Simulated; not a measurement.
Correlation energies from several functionals, in hartree. Species: Mc [Rn] 5f14 6d10 7s2 7p3; Mg [Ne] 3s2. Calculated with a radial shooting solver on a logarithmic mesh with Libxc functionals: non-relativistic Kohn-Sham, PBE, spin-polarised, spherical densities, point nucleus. Every spin shell is full or empty, so the densities are truly spherical. Functionals are evaluated on that one density, not self-consistently.

| functional | Mc | Mg |
|---|---|---|
| PW92 | -12.518 | -0.88764 |
| VWN5 | -12.566 | -0.89176 |
| PZ | -12.535 | -0.88505 |
| Wigner | -6.1785 | -0.60477 |
| PBEsol | -8.4608 | -0.48341 |
| AM05 | -11.885 | -0.79815 |
| SCAN | -7.6690 | -0.41072 |
| B95 | -9.5406 | -0.46904 |
| Tao-Mo | -7.4853 | -0.36884 |

Of two timed runs behind this, the shorter took 0.21 s of wall time and the longer 0.54 s, on one thread (processor not recorded).
